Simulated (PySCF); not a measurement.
What settings do to a single point of ReO3(CN)

The sound run of ReO3(CN) (singlet) uses PySCF 2.14.0, RKS PBE0, Re def2-SVP with ECP60, O def2-SVP, C def2-SVP, N def2-SVP; non-relativistic Hamiltonian with scalar-relativistic core potentials where named; density fitting; no spin-orbit coupling, grid (50, 194), threshold 1e-8 Eh and 55 cycles, at the relaxed geometry:

```xyz
6

Re    0.0979   -0.0979    0.0979
O     1.0552    0.9146    1.0552
O    -0.9146   -1.0552    1.0552
O     1.0552   -1.0552   -0.9146
C    -1.0854    1.0854   -1.0854
N    -1.7564    1.7564   -1.7564
```

There Re1 has a Mulliken charge of 1.30 e and the dipole about the centre of mass is 0.72 D. Each run below changes one thing and starts from free metal ions and neutral atoms unless it says otherwise; with 55 cycles, smearing, a level shift and second-order steps follow where DIIS fails, and their cycles count. Energy shifts count from the sound run.

| change | outcome | cycles | energy shift (eV) | largest force component (eV/Å) | charge on Re1 (e) | dipole about the centre of mass (D) |
| --- | --- | --- | --- | --- | --- | --- |
| start from a density of up to 30 smeared cycles (not counted) | converged | 8 | 0.0000 | 0.01 | 1.30 | 0.72 |
| cycle limit 3 | not converged | 3 | – | – | – | – |
| threshold 1e-06 | converged | 8 | 0.0000 | 0.01 | 1.30 | 0.72 |

Task: How does the run with this change end: grid (15, 26)?

Result: outcome converged, cycles 10, energy shift (eV) 0.94, largest force component (eV/Å) 0.31, charge on Re1 (e) 1.29, dipole about the centre of mass (D) 0.83.

Unsound on purpose, so not properties of the compound: grid (15, 26).

Forces carry noise of the integration grid, about 0.01 to 0.03 eV/Å.

Cost: 6 timed runs behind this (inputs of 6 atoms; 1 unconverged or failed) lasted 2.7 s to 1.8 min of wall time each (median 12 s), on 2 threads of AMD EPYC (Zen 3). The hosts were shared, so the times are rough.
